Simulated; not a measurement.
Input (wB97M-V/def2-TZVPD):

Input:
```yaml
crystal:
  periodic: [false, false, false]
  atoms:
    - {symbol: Si, position_ang: [0.28344064, 0.30471263, 0.59046993]}
    - {symbol: F, position_ang: [1.03207766, 1.44351801, -0.14563200]}
    - {symbol: Cl, position_ang: [-0.77981577, -1.01515524, -0.40917007]}
basis:
  gaussian:
    orbitals: def2-TZVPD
hamiltonian:
  xc: {name: wB97M-V}
total_charge: 1
magnetization: {spin_polarized: true, initial_magnetization: 1}
output: {forces: true}
```

End of the output:

```
176 factors; integrals over basis functions are off by at most 2.0e-4 eV
mean field: 0.79 GiB planned
mean field evaluation 1: about -23102.1033 eV, gradient 5.0e1 eV
mean field evaluation 2: about -23093.7003 eV, gradient 7.4e1 eV
mean field evaluation 4: about -23109.4863 eV, gradient 2.4e0 eV
mean field evaluation 8: about -23109.5221 eV, gradient 8.5e-2 eV
mean field evaluation 16: about -23109.5454 eV, gradient 2.5e-4 eV
mean field -23109.54536993 eV, -849.2601281326 hartree, gradient 5.0e-5 eV, S^2 0.752512; 0 other end points of the search recorded, 0 dependent functions left out
the calculation of the forces begins
reference -23109.54542413 eV, -849.2601301243 hartree; 20, 19 occupied and 109, 110 virtual orbitals, 761 factors
Total energy: -23109.54542413 eV, -849.2601301243 hartree
Atom 0 at     0.283441     0.304713     0.590470 Å, force    -0.083045    -0.092083    -0.153719 eV/Å
Atom 1 at     1.032078     1.443518    -0.145632 Å, force    -0.050178    -0.074548     0.037092 eV/Å
Atom 2 at    -0.779816    -1.015155    -0.409170 Å, force     0.133224     0.166631     0.116627 eV/Å
Dipole moment:     0.022499    -0.041456     0.498081 e Å
```
